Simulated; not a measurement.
Pa87+, configuration [He] 2s2.

Calculated with a radial shooting solver on a logarithmic mesh with Libxc functionals: scalar-relativistic Kohn-Sham, BLYP, spin-polarised, spherical densities, finite nucleus; Fermi nuclear charge, rms radius 5.6995 fm.

Energy parts (eV):
part                      energy
total                 -319344.35
kinetic                418696.03
electron-nucleus      -742669.16
Hartree                  7161.32
exchange-correlation    -2532.55

Orbitals (lengths in bohr, moments of r in powers of bohr):
orbital  occ.  eigenvalue (eV)      <r^2>
1s          2        -124975.3  0.0002680
2s          2        -31454.45   0.003755

The highest occupied level is 2s at -31454 eV. Summed over all electrons, <r^2> = 0.008045 bohr^2, which gives a Langevin (diamagnetic) susceptibility term of -0.00637 x 10^-6 cm^3/mol. The electron density at the nucleus is 6.137e+06 e/bohr^3 (large components only). The density falls to 0.001 e/bohr^3 at r = 0.23 bohr.

Cost: the calculation behind this took 0.05 s on one thread (processor not recorded).
